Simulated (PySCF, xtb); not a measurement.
C₈H₈N₂S, SMILES c1ccc(-c2scnc2)n1C.

GFN2-xTB (xtb) at its own geometry gives an orbital gap of 2.68 eV and a dipole moment of 3.13 D.

Geometry: B3LYP-D3(BJ)/def2-SVP. This is a generated structure with no PubChem entry under its InChIKey; it may be hypothetical. The values are those of a single conformer.

Q: What does CAM-B3LYP/def2-SVP (PySCF) give? (Estimate from the structure and the level; the computed values follow.)

A: gap 7.08 eV (levels -6.96 and 0.12 eV), dipole 3.09 D.
